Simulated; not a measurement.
A geometry optimisation was started from the structure below. GeCl4 (intended: SMILES [Cl][Ge]([Cl])([Cl])[Cl]), positions of Ge2 and Cl4 exchanged.

```xyz
5

Cl    -0.9479    -1.5214    -1.1471
Ge    -0.2680     1.8788    -0.9586
Cl     2.0796    -0.4231     0.1677
Cl     0.0013    -0.0007    -0.0018
Cl    -0.8649     0.0663     1.9398
```
Charge 0, spin multiplicity 1.

### Question
Does this structure survive relaxation with PBE/def2-TZVP, restricted, and what comes out?

### Answer
After 23 energy evaluations the energy has fallen by 251.8 kcal/mol and the intended bonds are there. Against the start: No longer counted as bonds: Cl1–Cl4 (2.13 → 3.49 Å), Cl3–Cl4 (2.13 → 3.49 Å), Cl4–Cl5 (2.13 → 3.49 Å). Newly counted as bonds: Cl1–Ge2 (3.47 → 2.14 Å), Ge2–Cl3 (3.48 → 2.14 Å), Ge2–Cl5 (3.47 → 2.14 Å). The end point (Td): minimum.

Final geometry:
Distances (Å): Cl1–Ge2 2.140, Ge2–Cl3 2.140, Ge2–Cl4 2.140, Ge2–Cl5 2.140; angles (°): Cl1–Ge2–Cl3 109.5, Cl1–Ge2–Cl4 109.5, Cl1–Ge2–Cl5 109.5, Cl3–Ge2–Cl4 109.5, Cl3–Ge2–Cl5 109.5, Cl4–Ge2–Cl5 109.5.

The starting structure does not survive: Ge moves to the centre and Cl4 moves out, giving tetrahedral GeCl4. Bonds are judged by distance (1.2 times the sum of covalent radii, 1.32 for bridging hydrogen, 1.5 where pieces are held stiffly; atoms across a flat four-ring of two O, N, S or halogen bridges, and doubly bridged s-block atoms, are not joined).
